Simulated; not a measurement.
Mc I, 115 electrons, occupied as [Rn] 5f14 6d10 7s2 7p2.75 7d0.25 (fractional occupations, a model configuration). Calculated with a radial shooting solver on a logarithmic mesh with Libxc functionals: scalar-relativistic Kohn-Sham, PBE, spin-unpolarised, spherical densities, point nucleus.

Radial electron density D(r) = 4 pi r^2 rho(r):

r (bohr)  D(r) (e/bohr)
0.002381          156.4
0.003468          180.3
0.005051          186.3
0.007415          170.4
0.0108            152.1
0.01573           169.5
0.02291           224.9
0.03337           238.7
0.0486            194.5
0.07078           223.3
0.1039            224.9
0.1513            167.4
0.2204            186.9
0.321             94.30
0.4676            82.50
0.681             52.76
0.9918            26.85
1.456             13.28
2.121             4.888
3.089             1.543
4.499            0.3962
6.552           0.05148
9.543          0.006868
13.9            0.01043
20.41           0.01504
29.72          0.004351
43.28         0.0001751

D(r) has 6 maxima, at r = 0.00463, 0.0294, 0.0871, 0.203, 0.468, 20.1 bohr, and minima at 0.0115, 0.0526, 0.148, 0.386, 10.2 bohr, inside which lie 1.77, 10.41, 30.19, 62.91, 114.77 electrons.

Run time: the calculation behind this took 0.38 s (wall time) on one thread (processor not recorded).
